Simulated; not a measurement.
Reaction (redistribution): `[OH][Al]([OH])[F]` + `FC(F)(F)C1=CC(C(F)(F)F)=[O+][In-]([F])([F])[O]1` → `[OH][Al-]1([F])[O]C(C(F)(F)F)=CC(C(F)(F)F)=[O+]1` + `[OH][In]([F])[F]`

Computed with an electronic-structure code on PBE0-D4/def2-TZVP structures; ΔE is electronic, products minus reactants. CCSD(T)/CBS adds triple-zeta CCSD(T) − MP2 to the extrapolated MP2 energy (def2 sets, frozen cores). Functionals use def2-TZVPP. def2 core potentials past Kr. For In outer-core shells are correlated without core-valence functions, which leaves a few kJ/mol of doubt a bond. Each species was taken in one conformer, which may not be the lowest.

(1) Is it downhill or uphill in electronic energy at CCSD(T)/CBS, and by how much? (Estimate.)

(2) What do these levels give: PBE-D4, r2SCAN-D4, r2SCANh-D4, r2SCAN0-D4, B2PLYP, PBE, BLYP, r2SCAN, HF/def2-SVP, MP2/def2-SVP, HF/def2-TZVPP, CCSD(T)/def2-TZVPP? (An estimate is asked.)

Largest T1 diagnostic among the species: 0.018.

Answers

(1) The program gave: Downhill: ΔE = -3.1 kcal/mol.

(2) The program gave: PBE-D4 -7.5, r2SCAN-D4 -6.6, r2SCANh-D4 -6.3, r2SCAN0-D4 -6.0, B2PLYP -5.2, PBE -7.4, BLYP -7.2, r2SCAN -6.6, HF/def2-SVP -2.8, MP2/def2-SVP -3.1, HF/def2-TZVPP -3.5, CCSD(T)/def2-TZVPP -3.8 kcal/mol.

From PBE to PBE0 (25 % exact exchange), in def2-TZVPP and without D4, ΔE moves by +0.9 kcal/mol. Leaving LDA and LC-ωPBE aside and taking each functional with its dispersion term where it has one, the values, not all of them listed here, spread over 3.1 kcal/mol, from revPBE-D4 to PBE-QIDH.

Wall times of runs on species here (5 to 18 atoms): revPBE-D4/def2-TZVPP single point (4 runs), 0.9 to 3.9 s each on 2 to 11 threads, plus one NVIDIA H100 GPU for 2 of the runs; CCSD(T)/def2-TZVPP single point (4 runs), 27 s to 1.9 min each on 2 to 11 threads, plus one NVIDIA H100 GPU for 2 of the runs. They ran on AMD EPYC 7R13 or Arm Neoverse V1 (where recorded). Some hosts were shared, and the program was a development build.
